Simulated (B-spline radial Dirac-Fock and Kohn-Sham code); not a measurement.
# Scattering functions of Md⁺

System: mendelevium as Md⁺ in the configuration 1s2 2s2 2p6 3s2 3p6 3d10 4s2 4p6 4d10 4f14 5s2 5p6 5d10 5f11 6s2 6p6 6d2 7s1 (an excited configuration).

Calculated with a radial finite-basis atomic code, using Dirac-Fock orbitals of the configuration average with a finite nucleus. f₀ is the Fourier transform of the spherical electron density, S the Waller-Hartree incoherent function, and s = sin θ/λ. The electron scattering factor follows from the Mott-Bethe formula f_e = 0.023934 Å⁻¹·(Z − f₀)/s².

| s (Å⁻¹) | f₀ | S | f_e (Å) |
| --- | --- | --- | --- |
| 0 | 100.000 | 0.000 | – |
| 0.05 | 98.707 | 1.559 | 21.950 |
| 0.1 | 95.353 | 4.843 | 13.515 |
| 0.15 | 90.933 | 8.288 | 10.709 |
| 0.2 | 86.150 | 11.572 | 8.885 |
| 0.25 | 81.342 | 14.619 | 7.528 |
| 0.3 | 76.684 | 17.438 | 6.466 |
| 0.35 | 72.289 | 20.099 | 5.610 |
| 0.4 | 68.223 | 22.636 | 4.903 |
| 0.45 | 64.508 | 25.041 | 4.313 |
| 0.5 | 61.136 | 27.305 | 3.816 |
| 0.6 | 55.296 | 31.474 | 3.039 |
| 0.7 | 50.431 | 35.299 | 2.470 |
| 0.8 | 46.314 | 38.844 | 2.045 |
| 0.9 | 42.781 | 42.124 | 1.720 |
| 1 | 39.709 | 45.172 | 1.467 |
| 1.1 | 37.001 | 48.018 | 1.266 |
| 1.2 | 34.574 | 50.661 | 1.104 |
| 1.4 | 30.324 | 55.273 | 0.863 |
| 1.6 | 26.649 | 59.003 | 0.695 |
| 1.8 | 23.458 | 62.081 | 0.573 |
| 2 | 20.758 | 64.764 | 0.480 |
| 2.5 | 16.111 | 70.577 | 0.325 |
| 3 | 13.595 | 75.497 | 0.232 |
| 3.5 | 11.916 | 79.470 | 0.174 |
| 4 | 10.407 | 82.527 | 0.136 |
| 5 | 7.733 | 86.773 | 0.089 |
| 6 | 5.993 | 89.669 | 0.063 |

f₀ starts at the number of electrons, 100, and has fallen to half at s ≈ 0.71 Å⁻¹. The sum of ⟨r²⟩ over the electrons is 73.05 bohr². For an ion f_e diverges as s goes to zero, because of the net charge.
